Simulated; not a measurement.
The numbers below are computed, except where a source is named.
Ac, 89 electrons, occupied as [Rn] 6d1.5 7s1.5 (fractional occupations, a model configuration).

Level of theory: scalar-relativistic Kohn-Sham, SCAN, spin-polarised, spherical densities, finite nucleus; open shells are filled with parallel spins first (spin-orbit coupling, left out, can overturn this in heavy ions); meta-GGA in the generalised Kohn-Sham scheme; Fermi nuclear charge, rms radius 5.6697 fm (a radial shooting solver on a logarithmic mesh with Libxc functionals).

Energy parts (eV):
total: -699207.07
kinetic: 810839.22
electron-nucleus: -1760133.82
Hartree: 262232.95
exchange-correlation: -12145.43

Orbitals (lengths in bohr, moments of r in powers of bohr; r(max) is where P^2 peaks; r(90%) holds 90 % of the orbital's charge):
orbital  occ.  eigenvalue (eV)       <r^4>  r(90%)    r(max)      <r>
1s up       1        -107108.5   2.335e-07  0.0264  0.008615  0.01433
1s down     1        -107108.5   2.335e-07  0.0264  0.008615  0.01433
2s up       1        -19808.18  0.00003245  0.0939   0.05076  0.06018
2s down     1        -19808.17  0.00003245  0.0939   0.05076  0.06018
2p up       3        -16638.07  0.00002866  0.0909   0.04302  0.05562
2p down     3        -16638.06  0.00002866  0.0909   0.04302  0.05562
3s up       1        -4954.663    0.001147   0.228    0.1434   0.1552
3s down     1        -4954.658    0.001147   0.228    0.1434   0.1552
3p up       3        -4062.725    0.001339   0.237    0.1453   0.1587
3p down     3        -4062.719    0.001339   0.237    0.1453   0.1587
3d up       5        -3245.152    0.001035   0.223    0.1189   0.1443
3d down     5        -3245.141    0.001035   0.223    0.1189   0.1443
4s up       1        -1238.639     0.02364   0.483    0.3204   0.3376
4s down     1        -1238.625     0.02364   0.483    0.3204   0.3376
4p up       3        -945.7004     0.03238   0.523    0.3406   0.3621
4p down     3        -945.6871     0.03238   0.523    0.3406   0.3621
4d up       5        -635.4610     0.04155   0.559    0.3444   0.3772
4d down     5        -635.4431     0.04154   0.559    0.3444   0.3772
4f up       7        -302.9619     0.05198   0.590    0.3024   0.3788
4f down     7        -302.9395     0.05196   0.590    0.3024   0.3788
5s up       1        -265.8742      0.4603    1.01    0.6747   0.7156
5s down     1        -265.8216      0.4600    1.01    0.6747   0.7155
5p up       3        -177.7409      0.7590    1.15    0.7488   0.8048
5p down     3        -177.6649      0.7588    1.15    0.7487   0.8046
5d up       5         -80.9146       1.688    1.41    0.8542   0.9608
5d down     5         -80.7636       1.697    1.40    0.8540   0.9606
6s down     1         -40.8296       12.07    2.29     1.465    1.610
6s up       1         -40.5039       12.12    2.29     1.459    1.605
6p down     3         -20.0214       28.33    2.83     1.740    1.963
6p up       3         -20.0147       31.93    2.92     1.764    2.007
7s up       1          -4.5175       596.7    6.11     3.656    4.201
7s down   0.5          -2.9681        1050    7.05     4.090    4.779
6d up     1.5          -2.4368       408.1    5.53     2.680    3.536

The highest occupied level is 6d up at -2.437 eV. Summed over all electrons, <r^2> = 109.1 bohr^2, which gives a Langevin (diamagnetic) susceptibility term of -86.4 x 10^-6 cm^3/mol. Spin moment in Bohr magnetons: 2.

Empty levels of this run are not shown, since the potential may be unsettled where no density lies.

Run time: the run behind this took 0.65 s on one thread (processor not recorded).
